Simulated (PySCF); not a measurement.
Species: C2H3BF2Ge.
Numbering: `[CH:1]#[C:2][GeH2:3][B:4]([F:5])[F:6]` (hydrogens: H7 on C1; H8, H9 on Ge3)

Computed with PySCF at PBE0/pcSseg-1 and CAM-B3LYP/def2-SVPD, non-relativistic, on one gas-phase PBE0-D3(BJ)/def2-SVP geometry that isn't relaxed in the solvent. The solvent is an IEF-PCM continuum (Bondi radii, 1.10 Å for H, scaled by 1.2). The model holds no explicit solvent molecules, cavitation or dispersion. Spin–orbit coupling is left out although an atom past zinc is present.

Gas phase at PBE0/pcSseg-1: HOMO -8.14 eV, LUMO -1.20 eV, dipole 0.71 D.

Question: What does the continuum do to the energy, the frontier levels and the dipole at PBE0/pcSseg-1 in chloroform?

Answer: 
```csv
solvent,ε,E(solvent) − E(gas) (kcal/mol),polarisation term (kcal/mol),distortion of the solute (kcal/mol),HOMO (eV),LUMO (eV),dipole (D)
chloroform,4.711,-2.56,-2.73,0.17,-8.13,-1.09,0.79
```

Polarisation term: ½ Σ q·V over the induced surface charges. Distortion: the rise of the solute's own energy as its density leaves the gas-phase optimum.

Question: Which IAO charges (PBE0/pcSseg-1) respond most in chloroform (means over atoms taken as equivalent)?

Answer: 
```tsv
atoms	environment	gas (e)	solvent (e)	change
H7	alkyne hydrogen	+0.204	+0.217	+0.013
C2	alkyne carbon	-0.295	-0.306	-0.011
C1	terminal alkyne carbon	-0.192	-0.202	-0.010
B4	three-coordinate boron	+0.533	+0.539	+0.006
F5/F6	boron-bound fluorine	-0.294	-0.299	-0.005
H8/H9	Ge–H hydrogen	-0.064	-0.060	+0.004
Ge3	germanium bonded to B, C and 2 H	+0.467	+0.469	+0.002
```

Question: Which Mayer bond orders change most in chloroform?

Answer: 
```
  bond  length (Å)    gas  solvent  change
 C1–C2       1.216  2.709    2.688  -0.021
 B4–F6       1.315  1.125    1.117  -0.008
C2–Ge3       1.903  0.793    0.786  -0.007
 B4–F5       1.316  1.124    1.118  -0.006
 C1–H7       1.076  1.071    1.075  +0.004
Ge3–H9       1.538  0.953    0.955  +0.002
Ge3–B4       2.076  0.913    0.914  +0.001
Ge3–H8       1.535  0.956    0.957  +0.001
```

Gas phase at CAM-B3LYP/def2-SVPD: HOMO -9.49 eV, LUMO -0.13 eV, dipole 0.82 D.

Question: What does the continuum do to the energy, the frontier levels and the dipole at CAM-B3LYP/def2-SVPD in chloroform?

Answer: 
```tsv
solvent	ε	E(solvent) − E(gas) (kcal/mol)	polarisation term (kcal/mol)	distortion of the solute (kcal/mol)	HOMO (eV)	LUMO (eV)	dipole (D)
chloroform	4.711	-2.48	-2.66	0.18	-9.45	0.00	0.92
```

Question: How does the static polarisability (CAM-B3LYP/def2-SVPD, frozen core, with the continuum's full static response) change?

Answer: 
```
    medium  isotropic (au)  principal values (au)  ⟨r²⟩ of the electrons (bohr²)
       gas            65.7       54.8, 60.1, 82.2                          936.9
chloroform            79.1       67.2, 71.8, 98.2                          936.7
```

The isotropic value in chloroform is 1.20 times the gas-phase one; no cavity-field correction is applied. ⟨r²⟩ is taken about the centre of nuclear charge.

The run took 24 s of wall time on one thread of an Arm Neoverse N1, shared host with 64 logical CPUs at a one-minute load of 56, and the process peaked at 0.85 GiB of memory. This is the whole shielding run at PBE0/pcSseg-1 in chloroform, SCF included.

The values belong to the conformer `[CH:1]#[C:2][GeH2:3][B:4]([F:5])[F:6]`: C2–Ge3–B4–F5 121°.
